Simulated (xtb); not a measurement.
Method: GFN2-xTB (xtb).

```
xtb start.xyz --ohess tight --gfn 2 --chrg 0 --uhf 0 --iterations 400

# start.xyz
3

B     -0.183408    -0.112535     0.000000
S      1.521869    -0.195255     0.000000
H     -1.338460     0.348794     0.000000
```

Output:

```
[...]
   gradient norm :     0.0007346 Eh/α   predicted    -0.8323464E-05 (   7.57%)
.............................. CYCLE    7 ..............................
 * total energy  :    -4.9950099 Eh     change       -0.1280029E-05 Eh
   gradient norm :     0.0001706 Eh/α   predicted    -0.8568315E-06 ( -33.06%)
.............................. CYCLE    8 ..............................
 * total energy  :    -4.9950099 Eh     change       -0.7763653E-08 Eh
   gradient norm :     0.0000981 Eh/α   predicted    -0.1412413E-07 (  81.93%)
   *** GEOMETRY OPTIMIZATION CONVERGED AFTER 8 ITERATIONS ***
  Final Singlepoint                |
           -------------------------------------------------

          ...................................................
          :                      SETUP                      :
          :.................................................:
          :  # basis functions                  15          :
          :  # atomic orbitals                  14          :
          :  # shells                            6          :
          :  # electrons                        10          :
          :  max. iterations                   400          :
          :  Hamiltonian                  GFN2-xTB          :
          :  restarted?                      false          :
          :  GBSA solvation                  false          :
          :  PC potential                    false          :
          :  electronic temp.          300.0000000     K    :
          :  accuracy                    1.0000000          :
          :  -> integral cutoff          0.2500000E+02      :
          :  -> integral neglect         0.1000000E-07      :
          :  -> SCF convergence          0.1000000E-05 Eh   :
          :  -> wf. convergence          0.1000000E-03 e    :
          :  Broyden damping             0.4000000          :
          :  net charge                          0          :
          :  unpaired electrons                  0          :
          ...................................................

 iter      E             dE          RMSdq      gap      omega  full diag
   1     -5.0516724 -0.505167E+01  0.604E-06    4.77       0.0  T
   2     -5.0516724  0.532907E-14  0.370E-06    4.77   15588.7  T
   3     -5.0516724  0.213163E-13  0.282E-06    4.77   20442.0  T

   *** convergence criteria satisfied after 3 iterations ***

         #    Occupation            Energy/Eh            Energy/eV
      -------------------------------------------------------------
         1        2.0000           -0.7074253             -19.2500
         2        2.0000           -0.5150520             -14.0153
         3        2.0000           -0.4520597             -12.3012
         4        2.0000           -0.4217144             -11.4754
         5        2.0000           -0.4217144             -11.4754 (HOMO)
         6                         -0.2463620              -6.7039 (LUMO)
         7                         -0.2463620              -6.7039
         8                         -0.0615788              -1.6756
         9                         -0.0036130              -0.0983
        10                         -0.0036130              -0.0983
       ...                                ...                  ...
        14                          1.2326476              33.5420
      -------------------------------------------------------------
                  HL-Gap            0.1753524 Eh            4.7716 eV
             Fermi-level           -0.3340382 Eh           -9.0896 eV


         :::::::::::::::::::::::::::::::::::::::::::::::::::::
         ::                     SUMMARY                     ::
         :::::::::::::::::::::::::::::::::::::::::::::::::::::
         :: total energy              -4.995009878759 Eh    ::
         :: gradient norm              0.000098646233 Eh/a0 ::
         :: HOMO-LUMO gap              4.771581460947 eV    ::
         ::.................................................::
         :: SCC energy                -5.051672421139 Eh    ::
         :: -> isotropic ES            0.021544378098 Eh    ::
         :: -> anisotropic ES          0.000997981659 Eh    ::
         :: -> anisotropic XC          0.001458504841 Eh    ::
         :: -> dispersion             -0.000933976655 Eh    ::
         :: repulsion energy           0.056662542380 Eh    ::
         :: add. restraining           0.000000000000 Eh    ::
         :: total charge              -0.000000000000 e     ::
         :::::::::::::::::::::::::::::::::::::::::::::::::::::

           -------------------------------------------------
          |                Numerical Hessian                |
           -------------------------------------------------
step length          :   0.00500
SCC accuracy         :   0.30000
Hessian scale factor :   1.00000
frozen atoms in %    :   0.00000    0
RMS gradient         :   0.00010
estimated CPU  time      0.00 min
estimated wall time      0.00 min

writing file <hessian>.

 vibrational frequencies (cm⁻¹)
eigval :        0.00     0.00     0.00     0.00     0.00   578.49
eigval :      578.52  1293.42  2875.64
           -------------------------------------------------
          |                Property Printout                |
           -------------------------------------------------

    * Orbital Energies and Occupations

         #    Occupation            Energy/Eh            Energy/eV
      -------------------------------------------------------------
         1        2.0000           -0.7074253             -19.2500
         2        2.0000           -0.5150520             -14.0153
         3        2.0000           -0.4520597             -12.3012
         4        2.0000           -0.4217144             -11.4754
         5        2.0000           -0.4217144             -11.4754 (HOMO)
         6                         -0.2463621              -6.7039 (LUMO)
         7                         -0.2463621              -6.7039
         8                         -0.0615788              -1.6756
         9                         -0.0036130              -0.0983
        10                         -0.0036130              -0.0983
        11                          0.0773497               2.1048
        12                          0.0773497               2.1048
        13                          0.2986974               8.1280
        14                          1.2326475              33.5420
      -------------------------------------------------------------
                  HL-Gap            0.1753524 Eh            4.7716 eV
             Fermi-level           -0.3340382 Eh           -9.0896 eV

     #   Z          covCN         q      C6AA      α(0)
     1   5 B        1.849     0.277    35.721    12.588
     2  16 S        0.903    -0.226   148.705    20.626
     3   1 H        0.946    -0.050     4.094     3.163

 Mol. C6AA /au·bohr⁶  :        405.718132
 Mol. C8AA /au·bohr⁸  :      16850.441267
 Mol. α(0) /au        :         36.377394

Wiberg/Mayer (AO) data.
largest (>0.10) Wiberg bond orders for each atom

 ---------------------------------------------------------------------------
     #   Z sym  total        # sym  WBO       # sym  WBO       # sym  WBO
 ---------------------------------------------------------------------------
     1   5 B    3.440 --     2 S    2.453     3 H    0.988
     2  16 S    2.463 --     1 B    2.453
     3   1 H    0.997 --     1 B    0.988
 ---------------------------------------------------------------------------

Topologies differ in total number of bonds
Writing topology from bond orders to xtbtopo.mol

molecular dipole:
                 x           y           z       tot (Debye)
Molecule has the following symmetry elements: (Cinf) (sigma)
It seems to be the Cinfv point group
 q only:       -0.563       0.102       0.000
   full:       -0.970       0.176       0.000       2.505
molecular quadrupole (traceless):
                xx          xy          yy          xz          yz          zz
 q only:       -1.871       0.494       0.893       0.000      -0.000       0.978
  q+dip:       -1.953       0.500       0.934       0.000      -0.000       1.018
   full:       -3.807       1.012       1.815       0.000      -0.000       1.992

           -------------------------------------------------
          |                Geometry Summary                 |
           -------------------------------------------------

      molecular mass/u    :       43.8837562
   center of mass at/Å    :        0.9720520      -0.1623823      -0.0000031
  moments of inertia/u·Å² :        0.6051494E-07   0.2586480E+02   0.2586480E+02
rotational constants/cm⁻¹ :        0.2785698E+09   0.6517596E+00   0.6517596E+00

 * 2 selected distances

     #   Z          #   Z                                           value/Å
     1   5 B        2  16 S                                       1.5921119 (max)
     1   5 B        3   1 H                                       1.1446271 (min)

 * 2 distinct bonds (by element types)

   Z      Z             #   av. dist./Å        max./Å        min./Å
   1 H    5 B           1     1.1446271     1.1446271     1.1446271
   5 B   16 S           1     1.5921119     1.5921119     1.5921119

           -------------------------------------------------
          |               Frequency Printout                |
           -------------------------------------------------
 vibrational frequencies (cm⁻¹)
eigval :        0.00     0.00     0.00     0.00     0.00   578.49
eigval :      578.52  1293.42  2875.64
 reduced masses (amu)
   1: 28.08   2: 27.74   3: 26.12   4: 12.65   5: 12.32   6:  3.49   7:  3.49   8: 15.60
   9:  2.16
 IR intensities (km·mol⁻¹)
   1:  0.12   2:  0.08   3:  0.00   4: 10.17   5: 10.14   6: 40.45   7: 40.46   8: 13.81
   9: 52.99
 Raman intensities (Ä⁴*amu⁻¹)
   1:  0.00   2:  0.00   3:  0.00   4:  0.00   5:  0.00   6:  0.00   7:  0.00   8:  0.00
   9:  0.00
 output can be read by thermo (or use thermo option).
 writing <g98.out> molden fake output.
 recommended (thermochemical) frequency scaling factor: 1.0
           -------------------------------------------------
          |             Thermodynamic Functions             |
           -------------------------------------------------

cin symmetry found (for desy threshold:  0.10E+00) used in thermo

          ...................................................
          :                      SETUP                      :
          :.................................................:
          :  # frequencies                           4      :
          :  # imaginary freq.                       0      :
          :  linear?                              true      :
          :  only rotor calc.                    false      :
          :  symmetry                              cin      :
          :  rotational number                       1      :
          :  scaling factor                  1.0000000      :
          :  rotor cutoff                   50.0000000 cm⁻¹ :
          :  imag. cutoff                  -20.0000000 cm⁻¹ :
          :.................................................:

    mode    ω/cm⁻¹     T·S(HO)/kcal·mol⁻¹    T·S(FR)/kcal·mol⁻¹   T·S(vib)
   ------------------------------------------------------------------------
   ------------------------------------------------------------------------

   temp. (K)  partition function   enthalpy   heat capacity  entropy
                                   cal/mol     cal/K/mol   cal/K/mol   J/K/mol
 298.15  VIB   1.14                  223.319      2.307      1.004
         ROT   318.                  592.502      1.987     13.438
         INT   362.                  815.821      4.294     14.442
         TR   0.281E+27             1481.254      4.968     37.246
         TOT                        2297.0746     9.2626    51.6881   216.2631

       T/K    H(0)-H(T)+PV         H(T)/Eh          T*S/Eh         G(T)/Eh
   ------------------------------------------------------------------------
    298.15    0.366062E-02    0.157943E-01    0.245587E-01   -0.876437E-02
   ------------------------------------------------------------------------

         :::::::::::::::::::::::::::::::::::::::::::::::::::::
         ::                  THERMODYNAMIC                  ::
         :::::::::::::::::::::::::::::::::::::::::::::::::::::
         :: total free energy          -5.003774249919 Eh   ::
         ::.................................................::
         :: total energy               -4.995009878759 Eh   ::
         :: zero point energy           0.012133702320 Eh   ::
         :: G(RRHO) w/o ZPVE           -0.020898073480 Eh   ::
         :: G(RRHO) contrib.           -0.008764371160 Eh   ::
         :::::::::::::::::::::::::::::::::::::::::::::::::::::

optimized geometry written to: xtbopt.xyz

           -------------------------------------------------
          | TOTAL ENERGY               -4.995009878759 Eh   |
          | TOTAL ENTHALPY             -4.979215555083 Eh   |
          | TOTAL FREE ENERGY          -5.003774249919 Eh   |
          | GRADIENT NORM               0.000098668748 Eh/α |
          | HOMO-LUMO GAP               4.771581061072 eV   |
           -------------------------------------------------

------------------------------------------------------------------------
```

Cost: around 0.06 core-seconds (rough).
